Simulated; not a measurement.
Task: These are the eigenvalues of the occupied orbitals of an atom or ion with whole-number occupations (hartree). All-electron calculation, scalar-relativistic Kohn-Sham, LDA (Slater exchange, Perdew-Wang correlation), spin-polarised, spherical densities, finite nucleus; Fermi nuclear charge, rms radius of each element as measured or else 0.836 A^(1/3) + 0.57 fm. Program: a radial shooting solver on a logarithmic mesh with Libxc functionals.

orbital  eigenvalue
1s down   -4726.266
1s up     -4726.266
2s up     -898.6184
2s down   -898.6162
2p up     -735.7566
2p down   -735.7546
3s up     -230.0983
3s down   -230.0686
3p up     -185.3324
3p down   -185.3015
3d up     -148.8367
3d down   -148.8115
4s up     -60.13926
4s down   -60.11699
4p up     -45.53132
4p down   -45.51061
4d up     -31.66667
4d down   -31.64386
4f up     -17.28771
4f down   -17.25606
5s up     -13.75055
5s down   -13.65243
5p up      -9.12728
5p down    -9.00511
5d up      -4.49224
5d down    -4.34950
6s up      -2.10821
6s down    -1.97124
6p up      -0.99588
6p down    -0.88958
5f up      -0.30202
7s up      -0.18195
7s down    -0.15497
6d up      -0.09576

Which element is it, and in what charge state? The configuration may be excited. Open shells, if any, are filled with parallel spins first.

Result: Z = 96, curium, charge 0: Cm in [Rn] 5f7 6d1 7s2. The list shows which subshells hold electrons but not how many an open one holds; the 1s level, -4726.3 hartree, gives Z - s = 97.2 by -(Z - s)^2/2, which with screening and relativity narrows Z to a few neighbours, and the depths of the outer levels then fix element, charge and occupations together.

The calculation behind this took 0.45 s (wall time) on one thread (processor not recorded).
